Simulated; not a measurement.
The numbers below are computed, except where a source is named.
Species: Hf3+. Configuration: [Xe] 4f14 5d1. Level of theory: scalar-relativistic Kohn-Sham, PBE, spin-polarised, spherical densities, finite nucleus; open shells are filled with parallel spins first (spin-orbit coupling, left out, can overturn this in heavy ions); Fermi nuclear charge, rms radius 5.347 fm (a radial shooting solver on a logarithmic mesh with Libxc functionals).

Normalised radial functions P(r) = r R(r), r in bohr:

r	5s down	5p down
0.001444	0.0773	0.0028
0.002225	0.1046	0.0057
0.003454	0.1367	0.0119
0.005321	0.1664	0.0240
0.008196	0.1803	0.0473
0.01273	0.1522	0.0896
0.0196	0.0524	0.1529
0.03044	-0.1243	0.2231
0.04688	-0.2739	0.2332
0.07279	-0.1797	0.0756
0.1121	0.2180	-0.2298
0.1727	0.3795	-0.3159
0.2682	-0.2365	0.1703
0.4131	-0.5569	0.5078
0.6414	0.4005	-0.1625
0.9879	1.1147	-0.9427
1.534	0.6873	-0.8256
2.363	0.1516	-0.2921
3.64	0.0094	-0.0364
5.651	0.0001	-0.0009

5s down: eigenvalue -93.984 eV, 4 radial nodes at r = 0.0227, 0.0904, 0.235, 0.554 bohr, <r> = 1.13 bohr, 90 % of the charge inside 1.62 bohr. 5p down: eigenvalue -62.162 eV, 3 radial nodes at r = 0.0818, 0.238, 0.596 bohr, <r> = 1.32 bohr, 90 % of the charge inside 1.93 bohr.

Timing: the run behind this took 0.33 s of wall time on one thread (processor not recorded).
